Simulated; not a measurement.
Results of a calculation; reference values are marked as such.
Species: Ar. Configuration: [Ar]. Code: a radial shooting solver on a logarithmic mesh with Libxc functionals. Model: Dirac Kohn-Sham, PBE, spin-unpolarised, spherical densities, point nucleus.

Normalised radial functions P(r) = r R(r) (large component), r in bohr:

r	1s1/2	2p3/2	3p3/2
0.003543	0.5071	0.0023	0.0007
0.00512	0.7099	0.0047	0.0014
0.007338	0.9746	0.0094	0.0027
0.0106	1.3236	0.0190	0.0056
0.0152	1.7414	0.0373	0.0109
0.02196	2.2218	0.0733	0.0215
0.03147	2.6782	0.1384	0.0405
0.04547	3.0066	0.2556	0.0747
0.0657	3.0279	0.4489	0.1306
0.09417	2.6254	0.7280	0.2098
0.1361	1.8265	1.0861	0.3061
0.195	0.9496	1.4193	0.3787
0.2818	0.3158	1.5740	0.3589
0.4039	0.0592	1.3956	0.1724
0.5835	0.0045	0.9138	-0.1936
0.8364	0.0001	0.4085	-0.5909
1.208	0.0000	0.1053	-0.8121
1.732	0.0000	0.0136	-0.7231
2.503	0.0000	0.0006	-0.4435
3.587	0.0000	0.0000	-0.1905
5.183	0.0000	0.0000	-0.0505

1s1/2: eigenvalue -3120.0 eV, 0 radial nodes, <r> = 0.0857 bohr, 90 % of the charge inside 0.153 bohr. 2p3/2: eigenvalue -229.10 eV, 0 radial nodes, <r> = 0.377 bohr, 90 % of the charge inside 0.625 bohr. 3p3/2: eigenvalue -10.211 eV, 1 radial node at r = 0.489 bohr, <r> = 1.67 bohr, 90 % of the charge inside 2.65 bohr.

Run time: the calculation behind this took 0.11 s (wall time) on one thread (processor not recorded).
